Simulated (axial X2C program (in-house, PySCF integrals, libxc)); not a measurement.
**Spin–orbit effects down a group: molecules with H, PBE0**

All values come from calculations with an in-house all-electron X2C program for linear molecules (integrals from PySCF), spin-free (one-electron X2C) or two-component (2c: spin–orbit coupling with atomic mean-field Coulomb and Gaunt terms, which also bring small scalar terms), in Dyall basis sets with cores contracted in-house; open shells are unrestricted.

Basis sets: Cr dyall-cv3z, H dyall-v3z, Mo dyall-cv3z, Sg dyall-cv3z, W dyall-v3z.

```json
{"molecule": "CrH", "spin-free state": "M_S = 5/2, Λ = 0", "Re (Å)": "1.653", "ωe (cm⁻¹)": "1659.6", "De (eV)": "2.16", "2c state": "Ω = 5/2", "Re 2c (Å)": "1.653", "ωe 2c (cm⁻¹)": "1658.5", "De 2c (eV)": "2.16"}
{"molecule": "MoH", "spin-free state": "M_S = 5/2, Λ = 0", "Re (Å)": "1.717", "ωe (cm⁻¹)": "1758.7", "De (eV)": "2.36", "2c state": "Ω = 5/2", "Re 2c (Å)": "1.717", "ωe 2c (cm⁻¹)": "1757.4", "De 2c (eV)": "2.36"}
{"molecule": "WH", "spin-free state": "M_S = 5/2, Λ = 0", "Re (Å)": "1.704", "ωe (cm⁻¹)": "1939.6", "De (eV)": "n/a", "2c state": "Ω = 5/2", "Re 2c (Å)": "1.703", "ωe 2c (cm⁻¹)": "1937.5", "De 2c (eV)": "n/a"}
{"molecule": "SgH", "spin-free state": "M_S = 5/2, Λ = 0", "Re (Å)": "1.751", "ωe (cm⁻¹)": "1958.7", "De (eV)": "2.48", "2c state": "Ω = 1/2", "Re 2c (Å)": "1.731", "ωe 2c (cm⁻¹)": "1960.4", "De 2c (eV)": "2.60"}
```

**Question.** Work out the shifts from the spin-free to the two-component result.

**Answer.** 

```json
{"molecule": "CrH", "2c state": "Ω = 5/2", "ΔRe (Å)": "0.000", "Δωe (cm⁻¹)": "-1.1", "ΔDe (eV)": "0.00"}
{"molecule": "MoH", "2c state": "Ω = 5/2", "ΔRe (Å)": "0.000", "Δωe (cm⁻¹)": "-1.3", "ΔDe (eV)": "0.00"}
{"molecule": "WH", "2c state": "Ω = 5/2", "ΔRe (Å)": "-0.001", "Δωe (cm⁻¹)": "-2.1", "ΔDe (eV)": "n/a"}
{"molecule": "SgH", "2c state": "Ω = 1/2", "ΔRe (Å)": "other state", "Δωe (cm⁻¹)": "other state", "ΔDe (eV)": "n/a"}
```

Shifts of one unit in the last digit are rounding.

Each entry is the lowest single determinant of a limited PBE0 search at one distance. De goes to single-determinant-based atoms at the same level (for ions the charge split of lowest energy) and is withheld (n/a) where an atom does not fit its ground term or J level. Main or longest-lived isotopes. One determinant is a doubtful description, or other states lie close, for CrH, MoH, WH, SgH; these need not be ground states, and all values refer to the states named. With several unpaired electrons the Ω given is that of one determinant, not necessarily of the lowest component. The functionals have no current term, which raises determinants with orbital currents. The lowest determinant changes configuration between the Hamiltonians for SgH, so two states are compared there.

Run times: 8 timed runs behind this (inputs of 2 atoms) took 1.8 to 22 s of wall time each (median 7.2 s), on 1 to 2 threads of Arm Neoverse V2 or Intel Xeon Platinum 8375C (Ice Lake), where recorded. Some hosts were shared with other jobs.
